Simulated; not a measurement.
Values are calculated unless marked as measured or tabulated.
Species: Mg4+. Configuration: [He] 2s2 2p4 (the NIST ground configuration).

Level of theory: scalar-relativistic Kohn-Sham, PW91, spin-polarised, spherical densities, point nucleus; open shells are filled with parallel spins first (a radial shooting solver on a logarithmic mesh with Libxc functionals).

Energy parts (eV):
total: -5239.122
kinetic: 5248.264
electron-nucleus: -11891.538
Hartree: 1789.763
exchange-correlation: -385.612

Orbitals (lengths in bohr, moments of r in powers of bohr; r(max) is where P^2 peaks; r(90%) holds 90 % of the orbital's charge):
orbital  occ.  eigenvalue (eV)  r(90%)    <r^2>   r(max)     <r^4>
1s up       1        -1360.819   0.234  0.02298  0.08509  0.001370
1s down     1        -1357.882   0.233  0.02288  0.08501  0.001357
2s up       1        -163.3897    1.01   0.4947   0.5260    0.4388
2s down     1        -157.3677    1.02   0.5078   0.5298    0.4657
2p up       3        -131.8267   0.997   0.4488   0.4472    0.4246
2p down     1        -125.2514    1.02   0.4686   0.4528    0.4678

The highest occupied level is 2p down at -125.25 eV. Summed over all electrons, <r^2> = 2.863 bohr^2, which gives a Langevin (diamagnetic) susceptibility term of -2.27 x 10^-6 cm^3/mol. The density falls to 0.001 e/bohr^3 at r = 1.89 bohr. For comparison, the ionisation energy in NIST's Atomic Spectra Database is 141.33 eV (semi-empirical). In exact Kohn-Sham theory the highest level is minus the ionisation energy, but local and semilocal functionals leave it too shallow, through self-interaction and a potential that decays too fast; potentials with the right tail come closer.

The run behind this needed 0.08 s of wall time on one thread (processor not recorded).
